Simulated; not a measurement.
Reactions of C$_{4}$H$_{4}$Si, SMILES `C#C[SiH2]C#C`.

Program: an electronic-structure code. Geometries: PBE0-D4/def2-TZVP. ΔE: electronic, gas phase. CBS: MP2 limit from def2 TZ/QZ plus the TZ coupled-cluster correction, frozen cores. This one scheme is used for every species, atoms too. DFT in def2-TZVPP. B3LYP here is the variant with VWN-RPA as its local correlation; programs differ in this. No spin–orbit coupling; open shells (•) take unrestricted orbitals. Spin–orbit coupling would lower the free atoms: a little for C, Si. For Se outer-core shells are correlated without core-valence functions, so the limit isn't a true one: a few kJ/mol of doubt a bond, and 10 to 20 or more in all where bonds break to atoms. Scalar relativity is left out up to krypton. Each species was taken in one conformer, which may not be the lowest.

```json
{"reaction": "`C#C[SiH2]C#C` + `[SiH3][SeH]` → `C#C[Se][SiH3]` + `C#C[SiH3]`", "ωB97M-V (kcal/mol)": "17.3", "PBE-D4 (kcal/mol)": "15.1", "B3LYP-D4 (kcal/mol)": "16.4", "PBE0-D4 (kcal/mol)": "16.1", "CCSD(T)/CBS(def2) (kcal/mol)": "17.8"}
{"reaction": "`C#C[SiH2]C#C` → 4 C• + 4 H• + Si•", "ωB97M-V (kcal/mol)": "922.5", "PBE-D4 (kcal/mol)": "944.8", "B3LYP-D4 (kcal/mol)": "920.6", "PBE0-D4 (kcal/mol)": "924.1", "CCSD(T)/CBS(def2) (kcal/mol)": "920.7"}
{"reaction": "`C#C[SiH2]C#C` + CH₃NH₂ → `C#C[SiH2]CN` + acetylene", "ωB97M-V (kcal/mol)": "9.5", "PBE-D4 (kcal/mol)": "9.8", "B3LYP-D4 (kcal/mol)": "10.6", "PBE0-D4 (kcal/mol)": "10.0", "CCSD(T)/CBS(def2) (kcal/mol)": "10.4"}
{"reaction": "`C#C[SiH2]C#C` + `[SiH3]S` → `C#C[SiH2]S[SiH3]` + acetylene", "ωB97M-V (kcal/mol)": "-7.5", "PBE-D4 (kcal/mol)": "-7.8", "B3LYP-D4 (kcal/mol)": "-7.0", "PBE0-D4 (kcal/mol)": "-8.0", "CCSD(T)/CBS(def2) (kcal/mol)": "-7.4"}
{"reaction": "`C#C[SiH2]C#C` + `OCF` → `C#COCF` + `C#C[SiH3]`", "ωB97M-V (kcal/mol)": "33.0", "PBE-D4 (kcal/mol)": "30.7", "B3LYP-D4 (kcal/mol)": "32.0", "PBE0-D4 (kcal/mol)": "31.4", "CCSD(T)/CBS(def2) (kcal/mol)": "35.6"}
{"reaction": "`C#C[SiH2]C#C` + PH₃ → `C#C[SiH2]P` + acetylene", "ωB97M-V (kcal/mol)": "3.8", "PBE-D4 (kcal/mol)": "1.7", "B3LYP-D4 (kcal/mol)": "3.9", "PBE0-D4 (kcal/mol)": "2.0", "CCSD(T)/CBS(def2) (kcal/mol)": "3.6"}
{"reaction": "`C#C[SiH2]C#C` → `C#CC#C` + `[SiH2]`", "ωB97M-V (kcal/mol)": "71.5", "PBE-D4 (kcal/mol)": "66.9", "B3LYP-D4 (kcal/mol)": "67.9", "PBE0-D4 (kcal/mol)": "70.9", "CCSD(T)/CBS(def2) (kcal/mol)": "73.3"}
{"reaction": "`C#C[SiH2]C#C` + H₂O → `C#C[SiH2]O` + acetylene", "ωB97M-V (kcal/mol)": "-14.2", "PBE-D4 (kcal/mol)": "-11.4", "B3LYP-D4 (kcal/mol)": "-13.6", "PBE0-D4 (kcal/mol)": "-12.0", "CCSD(T)/CBS(def2) (kcal/mol)": "-12.9"}
{"reaction": "`C#C[SiH2]C#C` + H–F → `C#C[SiH2]F` + acetylene", "ωB97M-V (kcal/mol)": "-24.1", "PBE-D4 (kcal/mol)": "-20.8", "B3LYP-D4 (kcal/mol)": "-23.7", "PBE0-D4 (kcal/mol)": "-21.3", "CCSD(T)/CBS(def2) (kcal/mol)": "-22.7"}
{"reaction": "`C#C[SiH2]C#C` + NH₃ → `C#C[SiH2]N` + acetylene", "ωB97M-V (kcal/mol)": "-4.2", "PBE-D4 (kcal/mol)": "-2.2", "B3LYP-D4 (kcal/mol)": "-3.4", "PBE0-D4 (kcal/mol)": "-2.8", "CCSD(T)/CBS(def2) (kcal/mol)": "-3.3"}
```

Largest T1 diagnostic: 0.014, for `[SiH2]`.

Wall times of runs on species here (2 to 12 atoms): PBE-D4/def2-TZVPP single point (21 runs), 0.2 to 4.9 s each; PBE0-D4/def2-TZVPP single point (21 runs), 0.15 to 6 s each; B97M-V/def2-TZVPP single point (19 runs), 0.45 to 21 s each; wB97M-V/def2-TZVPP single point (21 runs), 0.55 to 22 s each; CCSD(T)/def2-TZVPP single point (21 runs), 0.25 s to 2.8 min each; PBE0-D4/def2-TZVP vibrational analysis (19 runs), 0.8 s to 4.6 min each. They ran on 2 to 4 threads of various AMD EPYC, Arm Neoverse and Intel Xeon processors (where recorded). Some hosts were shared, so the times are rough. The program was a development build.
